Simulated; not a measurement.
**Reading a saddle point**

A first-order saddle point of SiH6ClOF, closed shell, PBE0-D4/def2-TZVP, with one imaginary mode of 1041i cm⁻¹:

```xyz
10
angstrom
Si -0.7659 0.6227 0.0401
H -0.2137 -0.5147 1.1821
H -0.9865 1.5692 -1.1011
H -2.0925 -0.0111 0.2188
Cl -0.1867 2.0497 1.4278
H 1.0643 -0.9487 -0.4899
O 0.3819 -0.2828 -1.0156
H 0.6047 -1.0668 1.0190
F 1.4972 -1.5925 0.5192
H 0.6973 0.1750 -1.8002
```

Basis: def2-TZVPP and def2-QZVPP; cores frozen in the correlated methods. Extrapolation: Hartree–Fock as exp(−7.88 √X), correlation as X^−2.97.

Problem. Which contacts change along the imaginary mode, and what lies on either side? (Judge from chemistry; the calculation decides.)

Solution. Computed: The step is SiH₃Cl ([SiH3][Cl]) + H₂O + HF → SiH₃ClO ([OH][SiH2][Cl]) + HF + H₂, with the molecules in contact on both sides. Shortening one way: Si1–O7, H2–H8, H6–F9; lengthening the same way: Si1–H2, H6–O7, H8–F9.
```tsv
pair	one side (Å)	saddle (Å)	other side (Å)
Si1–O7	2.64	1.80	1.65
H2–H8	1.70	1.00	0.75
H6–F9	2.03	1.27	0.94
Si1–H2	1.49	1.70	3.63
H6–O7	0.97	1.09	1.70
H8–F9	0.93	1.15	2.61
```

Problem. Which side is lower, and how far does the saddle lie above each? (Judge from chemistry; the value comes from the calculation.)

Solution. The calculation gives: The side with Si1–O7, H2–H8, H6–F9 short is lower by 0.848 eV; the saddle lies 2.162 eV above it and 1.314 eV above the other (CCSD(T) at an estimated basis limit (MP2 extrapolated from triple and quadruple zeta, plus CCSD(T) − MP2 in triple zeta); electronic energies).

No T1 diagnostic of these runs exceeds 0.011.

Labels in which every atom is bracketed show which atoms are joined, not bond orders.

For scale, one of the runs: CCSD(T)/def2-TZVPP, 230 basis functions, launched by `dft run in.yaml --threads 4 --pin off --events-out ev --progress --plain --max-ram 9574MiB`. Hardware: 4 CPU threads of an Arm Neoverse V2, shared host. Wall time 91 s; peak host memory 3.9 GiB.
